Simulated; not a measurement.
Pr4+, configuration [Xe] 6p1 (not the ground configuration).

All-electron calculation, non-relativistic Kohn-Sham, r2SCAN, spin-polarised, spherical densities, point nucleus; open shells are filled with parallel spins first (spin-orbit coupling, left out, can overturn this in heavy ions); meta-GGA in the generalised Kohn-Sham scheme; relativity is left out, which matters for an element this heavy. Program: a radial shooting solver on a logarithmic mesh with Libxc functionals.

Energy parts (eV):
| part | energy |
|---|---|
| total | -242722.64 |
| kinetic | 242648.19 |
| electron-nucleus | -571502.72 |
| Hartree | 91747.64 |
| exchange-correlation | -5615.75 |

Orbitals (lengths in bohr, moments of r in powers of bohr; <r^-3> diverges for s and p1/2; r(max) is where P^2 peaks):
orbital	occ.	eigenvalue (eV)	<r^4>	r(max)	<r^-3>	<r>
1s up	1	-39821.40	1.984e-06	0.01706	-	0.02574
1s down	1	-39821.37	1.984e-06	0.01706	-	0.02574
2s up	1	-6290.791	0.0003421	0.09372	-	0.1101
2s down	1	-6290.786	0.0003421	0.09372	-	0.1101
2p up	3	-5955.124	0.0002203	0.07314	6895	0.09356
2p down	3	-5955.105	0.0002203	0.07314	6895	0.09356
3s up	1	-1417.539	0.01324	0.2632	-	0.2868
3s down	1	-1417.526	0.01324	0.2632	-	0.2868
3p up	3	-1271.685	0.01237	0.2503	1364	0.2769
3p down	3	-1271.665	0.01237	0.2503	1364	0.2769
3d up	5	-1000.875	0.009383	0.2020	227.3	0.2483
3d down	5	-1000.854	0.009382	0.2020	227.3	0.2483
4s up	1	-334.8694	0.3200	0.6047	-	0.6469
4s down	1	-334.8310	0.3199	0.6048	-	0.6469
4p up	3	-279.0196	0.3707	0.6135	299.2	0.6643
4p down	3	-278.9776	0.3705	0.6135	299.2	0.6643
4d up	5	-180.8610	0.5306	0.6280	42.39	0.7070
4d down	5	-180.8077	0.5300	0.6280	42.40	0.7068
5s up	1	-85.4142	7.854	1.350	-	1.454
5s down	1	-85.3053	7.928	1.351	-	1.458
5p up	3	-68.3361	11.14	1.445	54.52	1.575
5p down	3	-68.2339	11.02	1.447	54.32	1.575
5d up	0	-41.5841	28.54	1.715	5.971	1.949
5d down	0	-41.0614	24.90	1.709	6.262	1.900
6s up	0	-31.8696	158.7	2.976	-	3.134
6s down	0	-28.7445	154.7	2.902	-	3.065
6p up	1	-26.9753	225.8	3.276	11.55	3.427

The highest occupied level is 6p up at -26.975 eV. The configuration is held as typed, so some empty levels lie below it. Spin moment in Bohr magnetons: 1. The spin density at the nucleus is 0.4665 e/bohr^3 (1s -0.0523, 2s 0.0156, 3s 0.0243, 4s 0.0712, 5s 0.4078). Virial ratio -V/T = 2.00031. The density falls to 0.001 e/bohr^3 at r = 4.36 bohr.

Time and hardware: the run behind this took 0.2 s on one thread (processor not recorded).
